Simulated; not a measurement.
Values are calculated unless marked as measured or tabulated.
Fr III, 85 electrons, occupied as [Hg] 6p5 (the NIST ground configuration).

Level of theory: scalar-relativistic Kohn-Sham, r2SCAN, spin-unpolarised, spherical densities, finite nucleus; meta-GGA in the generalised Kohn-Sham scheme; Fermi nuclear charge, rms radius 5.6951 fm; hard spherical wall at 20 bohr (a radial shooting solver on a logarithmic mesh with Libxc functionals).

Energy parts (Ry):
part                        energy
total                  -48500.6907
kinetic                 55794.5165
electron-nucleus      -121686.6642
Hartree                 18247.2272
exchange-correlation     -855.7702

Orbitals (lengths in bohr, moments of r in powers of bohr; r(max) is where P^2 peaks; r(90%) holds 90 % of the orbital's charge):
[
 {"orbital": "1s", "occ.": "2", "eigenvalue (Ry)": "-7456.039", "r(max)": "0.008953", "r(90%)": "0.0273", "<r^2>": "0.0003057", "<1/r>": "111.3"},
 {"orbital": "2s", "occ.": "2", "eigenvalue (Ry)": "-1367.491", "r(max)": "0.05251", "r(90%)": "0.0970", "<r^2>": "0.004599", "<1/r>": "26.23"},
 {"orbital": "2p", "occ.": "6", "eigenvalue (Ry)": "-1156.367", "r(max)": "0.04426", "r(90%)": "0.0935", "<r^2>": "0.004006", "<1/r>": "22.50"},
 {"orbital": "3s", "occ.": "2", "eigenvalue (Ry)": "-339.2157", "r(max)": "0.1482", "r(90%)": "0.235", "<r^2>": "0.02944", "<1/r>": "9.713"},
 {"orbital": "3p", "occ.": "6", "eigenvalue (Ry)": "-279.4777", "r(max)": "0.1496", "r(90%)": "0.245", "<r^2>": "0.03100", "<1/r>": "8.648"},
 {"orbital": "3d", "occ.": "10", "eigenvalue (Ry)": "-222.9351", "r(max)": "0.1222", "r(90%)": "0.230", "<r^2>": "0.02577", "<1/r>": "8.063"},
 {"orbital": "4s", "occ.": "2", "eigenvalue (Ry)": "-83.56346", "r(max)": "0.3316", "r(90%)": "0.501", "<r^2>": "0.1382", "<1/r>": "4.206"},
 {"orbital": "4p", "occ.": "6", "eigenvalue (Ry)": "-63.93313", "r(max)": "0.3516", "r(90%)": "0.541", "<r^2>": "0.1594", "<1/r>": "3.751"},
 {"orbital": "4d", "occ.": "10", "eigenvalue (Ry)": "-42.52496", "r(max)": "0.3560", "r(90%)": "0.580", "<r^2>": "0.1763", "<1/r>": "3.381"},
 {"orbital": "4f", "occ.": "14", "eigenvalue (Ry)": "-19.32805", "r(max)": "0.3150", "r(90%)": "0.621", "<r^2>": "0.1864", "<1/r>": "3.017"},
 {"orbital": "5s", "occ.": "2", "eigenvalue (Ry)": "-17.75857", "r(max)": "0.7050", "r(90%)": "1.06", "<r^2>": "0.6321", "<1/r>": "1.832"},
 {"orbital": "5p", "occ.": "6", "eigenvalue (Ry)": "-11.96934", "r(max)": "0.7825", "r(90%)": "1.21", "<r^2>": "0.8081", "<1/r>": "1.585"},
 {"orbital": "5d", "occ.": "10", "eigenvalue (Ry)": "-5.51082", "r(max)": "0.9056", "r(90%)": "1.52", "<r^2>": "1.217", "<1/r>": "1.274"},
 {"orbital": "6s", "occ.": "2", "eigenvalue (Ry)": "-3.27701", "r(max)": "1.578", "r(90%)": "2.50", "<r^2>": "3.415", "<1/r>": "0.7445"},
 {"orbital": "6p", "occ.": "5", "eigenvalue (Ry)": "-1.99785", "r(max)": "1.901", "r(90%)": "3.09", "<r^2>": "5.149", "<1/r>": "0.5951"},
 {"orbital": "7s", "occ.": "0", "eigenvalue (Ry)": "-0.79562", "r(max)": "3.696", "r(90%)": "5.93", "<r^2>": "19.04", "<1/r>": "0.3141"},
 {"orbital": "6d", "occ.": "0", "eigenvalue (Ry)": "-0.75387", "r(max)": "2.713", "r(90%)": "4.89", "<r^2>": "12.14", "<1/r>": "0.3906"}
]

The highest occupied level is 6p at -27.182 eV. The electron density at the nucleus is 4.457e+06 e/bohr^3 (large components only). The density falls to 0.001 e/bohr^3 at r = 3.96 bohr. Summed over all electrons, <r^2> = 57.00 bohr^2, which gives a Langevin (diamagnetic) susceptibility term of -45.1 x 10^-6 cm^3/mol. The pressure on the wall is 7.23e-18 GPa.

Run time: the calculation behind this needed 0.14 s on one thread (processor not recorded).
